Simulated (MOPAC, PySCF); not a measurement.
C$_{8}$H$_{4}$S$_{2}$, SMILES `S=c1c2=c(c(=S)cc2)cc1`, neutral singlet in the gas phase. 

Cartesian coordinates (Å):
```xyz
14

S     -2.1284    -2.5463    -0.2095
C     -1.4735    -1.0426    -0.0670
C     -2.2108     0.2470     0.0958
C     -1.3026     1.2695     0.1783
C      0.0458     0.6825     0.0726
C      1.4735     1.0426     0.0670
S      2.1284     2.5463     0.2094
C      2.2108    -0.2470    -0.0958
C      1.3026    -1.2695    -0.1782
C     -0.0458    -0.6825    -0.0725
H     -3.3046     0.3063     0.1363
H     -1.5174     2.3394     0.3010
H      3.3046    -0.3063    -0.1365
H      1.5174    -2.3394    -0.3008
```
Charge 0, multiplicity 1.

All levels are single points at this geometry (PBE-D3(BJ)/def2-SVP); Pople sets use spherical d functions. Orbital energies aren't observables, and empty levels follow the basis.

| level | HOMO (eV) | LUMO (eV) | gap (eV) | dipole (D) | vertical IE, Delta-SCF (eV) |
|---|---|---|---|---|---|
| PBE-D3(BJ)/def2-TZVP in PySCF | -5.51 | -5.12 | 0.40 | 0.00 | – |
| B3LYP/3-21G in PySCF | -6.16 | -4.50 | 1.65 | 0.00 | – |
| B3LYP/6-311+G** in PySCF | -6.31 | -4.64 | 1.68 | 0.00 | – |
| B3LYP/6-31G* in PySCF | -6.03 | -4.40 | 1.64 | 0.00 | 7.81 |
| BP86/6-31G* in PySCF | -5.39 | -5.05 | 0.34 | 0.00 | – |
| M06-2X/6-31G* in PySCF | -7.38 | -3.57 | 3.81 | 0.00 | – |
| PBE/6-31G* in PySCF | -5.30 | -4.96 | 0.34 | 0.00 | – |
| SVWN5/6-31G* in PySCF | -5.45 | -5.13 | 0.33 | 0.00 | – |
| HF/3-21G in PySCF | -8.54 | -1.49 | 7.05 | 0.00 | – |
| AM1 in MOPAC | -9.05 | -2.98 | 6.07 | 0.00 | – |
| PM3 in MOPAC | -9.51 | -3.37 | 6.14 | 0.00 | – |
| PM6 in MOPAC | -9.30 | -2.88 | 6.42 | 0.00 | – |
| PM7 in MOPAC | -9.11 | -2.85 | 6.26 | 0.00 | – |
